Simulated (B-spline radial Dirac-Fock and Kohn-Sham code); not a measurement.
**Binding energies of Cf⁺ at several levels of theory**

System: Cf⁺ in the configuration [Rn] 5f9 7s2 (an excited configuration).

The density-functional columns are spherical, spin-unpolarised Dirac-Kohn-Sham results without Breit or QED terms: −ε is minus the orbital energy of the initial state and ΔSCF the difference of two total energies. The reference in the last column comes from relaxed Dirac-Fock hole states (ΔSCF) with Breit and QED corrections and a finite nucleus. All numbers are from a radial finite-basis atomic code, in eV; a selection of levels is shown. The Kohn-Sham columns are given as differences from the reference. For the 1s level of heavy atoms much of the gap between ΔSCF and the reference is the Breit and QED part, -921.6 eV here; for other levels the error of the functional can be larger.

| level | PBE −ε − DF | PBE ΔSCF − DF | Dirac-Fock |
| --- | --- | --- | --- |
| K (1s) | +165.4 | +1025.7 | 134954.2 |
| L1 (2s) | -167.3 | -2.2 | 26038.9 |
| L2 (2p1/2) | -88.7 | +131.2 | 25127.0 |
| L3 (2p3/2) | -152.4 | +9.9 | 19924.9 |
| M1 (3s) | -118.1 | -69.3 | 6788.1 |
| M2 (3p1/2) | -92.6 | -38.9 | 6373.9 |
| M3 (3p3/2) | -97.7 | -53.3 | 5145.7 |
| M4 (3d3/2) | -72.8 | -18.4 | 4505.7 |
| M5 (3d5/2) | -76.6 | -25.2 | 4268.8 |
| N1 (4s) | -71.3 | -50.4 | 1840.6 |
| N2 (4p1/2) | -60.5 | -39.4 | 1649.6 |
| N3 (4p3/2) | -59.1 | -40.5 | 1316.5 |
| N4 (4d3/2) | -44.2 | -25.3 | 1015.6 |
| N5 (4d5/2) | -44.0 | -25.7 | 955.8 |
| N6 (4f5/2) | -22.7 | -3.3 | 557.7 |
| N7 (4f7/2) | -23.2 | -4.1 | 541.9 |
| O1 (5s) | -28.7 | -18.4 | 441.2 |
| O2 (5p1/2) | -22.8 | -12.8 | 361.7 |
| O3 (5p3/2) | -23.9 | -14.7 | 278.5 |
| O4 (5d3/2) | -13.5 | -4.8 | 159.9 |
| O5 (5d5/2) | -13.5 | -5.0 | 147.3 |
| O6,7 (5f) | -4.3 | +2.7 | 20.27 |
| P1 (6s) | -9.6 | -3.1 | 77.07 |
| P2 (6p1/2) | -5.4 | +0.7 | 50.87 |
| P3 (6p3/2) | -4.8 | +0.7 | 36.60 |
| Q1 (7s) | -1.5 | +1.6 | 12.24 |

Values without a named source are computed, but for edge energies of neutral atoms, which are taken from tables.
